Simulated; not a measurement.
Valence configurations of Bk (all share [Rn]). Method: scalar-relativistic Kohn-Sham, PBE, spin-polarised, spherical densities, finite nucleus; open shells are filled with parallel spins first (spin-orbit coupling, left out, can overturn this in heavy ions); Fermi nuclear charge, rms radius 5.82 fm (estimated from 0.836 A^(1/3) + 0.57 fm); computed with a radial shooting solver on a logarithmic mesh with Libxc functionals. Energies are relative to 5f9 7s2; eigenvalues in eV for spin up.

valence,E (eV),moment (Bohr magnetons),e(5f),e(6d),e(7p),e(7s)
5f9 7s2,0.000,5,-4.721,-,-,-4.049
5f8.5 6d0.5 7s2,0.723,6,-6.813,-1.736,-,-4.497
5f9 6d0.5 7s1.5,1.227,6,-4.454,-1.163,-,-4.168
5f8 6d1 7s2,1.968,7,-8.888,-2.313,-,-4.854
5f9 7s1 7p1,2.538,7,-6.257,-,-1.893,-5.356
5f8 7s2 7p1,3.451,7,-11.600,-,-2.181,-6.228
5f9 7p2,6.045,7,-7.783,-,-2.544,-
5f7 7s2 7p2,12.029,9,-18.875,-,-3.205,-8.158

NIST lists [Rn] 5f9 7s2 as the ground configuration; this level of theory agrees among the configurations tried. The energies are those of spherical high-spin densities, not of single terms. No valid solution was reached for [Rn] 5f10 7s1; [Rn] 5f10 6d0.5 7s0.5.

Cost: 10 timed runs behind this (2 unconverged or failed) lasted 0.44 to 4.9 s of wall time each (median 0.47 s), on one thread (processor not recorded).
